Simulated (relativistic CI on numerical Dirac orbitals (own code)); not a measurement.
Method of calculation: Dirac equation for one electron, model QED (radiative potential, 1s self-energy scaled to tabulated hydrogen-like ionisation energies) (own radial code, finite nucleus).

CI space: 1s, 2s, 2p, 3s, 3p, 3d, 4s, 4p, 4d, 4f, 5s, 5p, 5d, 5f, 5g, 6s, 6p, 6d. Levels of other configurations are missing.

Outline of the computed level scheme of Rn LXXXVI. Lowest level of each configuration: 1s 2S_1/2 at 0 eV; 2p 2P°_1/2 at 83732 eV; 2s 2S_1/2 at 83782 eV; 3p 2P°_1/2 at 100289 eV; 3s 2S_1/2 at 100304 eV; 3d 2D_3/2 at 101274 eV; 4p 2P°_1/2 at 105938 eV; 4s 2S_1/2 at 105944 eV; 4d 2D_3/2 at 106349 eV.

Some strong electric-dipole decays among the lowest 14 levels: 2p 2P°_1/2 → 1s 2S_1/2 (3.6e+16 s⁻¹); 2p 2P°_3/2 → 1s 2S_1/2 (3.1e+16 s⁻¹); 3p 2P°_3/2 → 1s 2S_1/2 (8.7e+15 s⁻¹); 3p 2P°_1/2 → 1s 2S_1/2 (8.2e+15 s⁻¹); 4p 2P°_3/2 → 1s 2S_1/2 (3.6e+15 s⁻¹); 3d 2D_5/2 → 2p 2P°_3/2 (3.5e+15 s⁻¹); 3d 2D_3/2 → 2p 2P°_1/2 (3.5e+15 s⁻¹); 4p 2P°_1/2 → 1s 2S_1/2 (3.1e+15 s⁻¹).

Timing: a run of the calculation behind this took 2 s on one thread (processor not recorded).
